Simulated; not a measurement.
Zn2+, configuration [Ar] 3d10.

Method: Dirac Kohn-Sham, LDA (Slater exchange, VWN5 correlation), spin-unpolarised, spherical densities, point nucleus; computed with a radial shooting solver on a logarithmic mesh with Libxc functionals.

Energy parts (hartree):
part                       energy
total                 -1792.33396
kinetic                1824.90255
electron-nucleus      -4305.56728
Hartree                 756.70770
exchange-correlation    -68.37694

Orbitals (lengths in bohr, moments of r in powers of bohr; <r^-3> diverges for s and p1/2):
[
 {"orbital": "1s1/2", "occ.": "2", "eigenvalue (hartree)": "-350.0658", "<r^4>": "0.00002998", "<r^-3>": "-", "<r^2>": "0.003414", "<r>": "0.05038"},
 {"orbital": "2s1/2", "occ.": "2", "eigenvalue (hartree)": "-43.23051", "<r^4>": "0.006369", "<r^-3>": "-", "<r^2>": "0.06053", "<r>": "0.2264"},
 {"orbital": "2p1/2", "occ.": "2", "eigenvalue (hartree)": "-38.20903", "<r^4>": "0.004530", "<r^-3>": "-", "<r^2>": "0.04726", "<r>": "0.1961"},
 {"orbital": "2p3/2", "occ.": "4", "eigenvalue (hartree)": "-37.33346", "<r^4>": "0.004798", "<r^-3>": "768.4", "<r^2>": "0.04879", "<r>": "0.1995"},
 {"orbital": "3s1/2", "occ.": "2", "eigenvalue (hartree)": "-5.49670", "<r^4>": "0.4759", "<r^-3>": "-", "<r^2>": "0.5395", "<r>": "0.6829"},
 {"orbital": "3p1/2", "occ.": "2", "eigenvalue (hartree)": "-3.90681", "<r^4>": "0.6214", "<r^-3>": "-", "<r^2>": "0.5918", "<r>": "0.7073"},
 {"orbital": "3p3/2", "occ.": "4", "eigenvalue (hartree)": "-3.79404", "<r^4>": "0.6614", "<r^-3>": "99.64", "<r^2>": "0.6102", "<r>": "0.7183"},
 {"orbital": "3d3/2", "occ.": "4", "eigenvalue (hartree)": "-1.15575", "<r^4>": "2.686", "<r^-3>": "9.845", "<r^2>": "1.009", "<r>": "0.8760"},
 {"orbital": "3d5/2", "occ.": "6", "eigenvalue (hartree)": "-1.14235", "<r^4>": "2.773", "<r^-3>": "9.582", "<r^2>": "1.025", "<r>": "0.8827"}
]

The highest occupied level is 3d5/2 at -31.085 eV. For comparison, the ionisation energy in NIST's Atomic Spectra Database is 39.723 eV (measured). In exact Kohn-Sham theory the highest level is minus the ionisation energy, but local and semilocal functionals leave it too shallow, through self-interaction and a potential that decays too fast; potentials with the right tail come closer. Summed over all electrons, <r^2> = 15.31 bohr^2, which gives a Langevin (diamagnetic) susceptibility term of -12.1 x 10^-6 cm^3/mol. The density falls to 0.001 e/bohr^3 at r = 2.88 bohr.

The calculation behind this took 0.1 s of wall time on one thread (processor not recorded).
